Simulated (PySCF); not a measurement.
**Cu(NCMe)(vinyl) in a uniform electric field**

Species: Cu(NCMe)(vinyl), C4H6CuN (singlet state).
Structure used (PBE0-D3(BJ)/def2-SVP), in Å, numbered top down from 1:
```
atom  x, y, z in Å
Cu1   -0.0355   -0.2845   -0.9002
N2    -0.0220   -0.2831    0.9765
C3    -0.0125   -0.2760    2.1315
C4     0.0029   -0.2663    3.5784
H5    -0.4505   -1.1905    3.9653
H6    -0.5655    0.5968    3.9543
H7     1.0386   -0.1975    3.9419
C8    -0.0499   -0.2834   -2.7937
C9     0.0895    0.7932   -3.5855
H10   -0.1820   -1.2309   -3.3449
H11    0.2299    1.8072   -3.1879
H12    0.0726    0.7321   -4.6848
```

Level: B3LYP/def2-SVPD (PySCF); nuclei fixed, core orbitals frozen in the response. Permanent dipole (0.026, -0.365, 9.348) D (1 au = 2.5417 D). Static polarisability (au):

```
x    60.41   1.35  -0.82
y     1.35  70.89 -10.86
z    -0.82 -10.86 137.46
```

Only the terms in μ and α are kept: μ(F) = μ + αF and ΔE = −μ·F − ½ F·αF.

Task: What do fields of 0.514 V/Å (0.01 au) along the six axis directions do?

Result: 
| field along | induced x (D) | induced y (D) | induced z (D) | total size (D) | −μ·F (kJ/mol) | −½F·αF (kJ/mol) |
| --- | --- | --- | --- | --- | --- | --- |
| +x | 1.535 | 0.034 | -0.021 | 9.463 | -0.269 | -7.930 |
| −x | -1.535 | -0.034 | 0.021 | 9.498 | +0.269 | -7.930 |
| +y | 0.034 | 1.802 | -0.276 | 9.185 | +3.770 | -9.306 |
| −y | -0.034 | -1.802 | 0.276 | 9.865 | -3.770 | -9.306 |
| +z | -0.021 | -0.276 | 3.494 | 12.858 | -96.560 | -18.045 |
| −z | 0.021 | 0.276 | -3.494 | 5.855 | +96.560 | -18.045 |

Task: For the field (0.0010, 0.0020, 0.0060) au, what is the induced dipole, and what angle does it make with the field?

Result: αF = (0.148, 0.198, 2.039) D, at 13.7° to the field. The polarisability along this direction, F·αF/F², is 122.62 au, against a mean of 89.59 au.

Task: Which field along μ doubles the dipole in that direction (linear response)?

Result: The polarisability along the dipole is 138.20 au, so F = 3.6806 au / 138.20 au = 0.0266 au = 1.37 V/Å; higher-order terms are ignored.

Task: What field makes μF equal to kT at 100 K?

Result: kT = 0.3167 × 10⁻³ Eh, so F = 8.6e-05 au = 0.442 MV/cm.

Task: A unit point charge sits 12 Å away. Estimate the induction energy −αe²/2R⁴ with the mean polarisability, treating the molecule as a point.

Result: R = 22.68 bohr, so the energy is −89.6/(2 × 22.68⁴) Eh = -0.445 kJ/mol. The charge–dipole term at its most favourable orientation, −μe/R², is -18.8 kJ/mol.

Geometry: PBE0-D3(BJ)/def2-SVP; no solvent, vibrations or thermal averaging.

Time and hardware: the TDDFT B3LYP/def2-SVPD run behind this (12 atoms in its input) took 36 s (wall time) on one thread of Arm Neoverse V1, with a peak memory of 0.87 GiB. The host was shared with other jobs.
